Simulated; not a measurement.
Reactions of C₂H₈BFSi, SMILES `CB([SiH3])CF`.

Gas-phase electronic energies from the program, PBE0-D4/def2-TZVP geometries. CCSD(T)/CBS adds triple-zeta CCSD(T) − MP2 to the extrapolated MP2 energy (def2 sets, frozen cores). This one scheme is used for every species, atoms too. DFT in def2-TZVPP. Open shells (•) are unrestricted, without spin–orbit coupling. Spin–orbit coupling would lower the free atoms: a little for B, C, F, Si. Each species was taken in one conformer, which may not be the lowest.

| reaction | B2PLYP (eV) | PBE0-D4 (eV) | CCSD(T)/CBS(def2) (eV) |
| --- | --- | --- | --- |
| `CB([SiH3])CF` → `CC([SiH3])BF` | -2.16 | -2.04 | -2.19 |
| `CB([SiH3])CF` → `CB(C)[SiH2]F` | -2.29 | -2.19 | -2.32 |
| `CB([SiH3])CF` + NH₃ → `CB(N)[SiH3]` + fluoromethane | -1.44 | -1.38 | -1.39 |
| `CB([SiH3])CF` + `C[S][Al]([F])[Cl]` → `CB(Cl)CF` + `C[S][Al]([F])[SiH3]` | 0.32 | 0.25 | 0.33 |
| `CB([SiH3])CF` + `N[SiH](O)F` → `N[SiH](F)OCF` + `CB[SiH3]` | 0.59 | 0.64 | 0.64 |
| `CB([SiH3])CF` → B• + 2 C• + F• + 8 H• + Si• | 47.53 | 48.12 | 47.89 |

Largest T1 diagnostic: 0.014, for B•.

Wall times of runs on species here (4 to 13 atoms): PBE0-D4/def2-TZVPP single point (12 runs), 0.46 to 15 s each; PBE0-D4/def2-TZVP vibrational analysis (9 runs), 7.5 s to 3.9 min each. They ran on 2 to 4 threads of various AMD EPYC, Arm Neoverse and Intel Xeon processors (where recorded). Some hosts were shared with other jobs. The program was a development build.
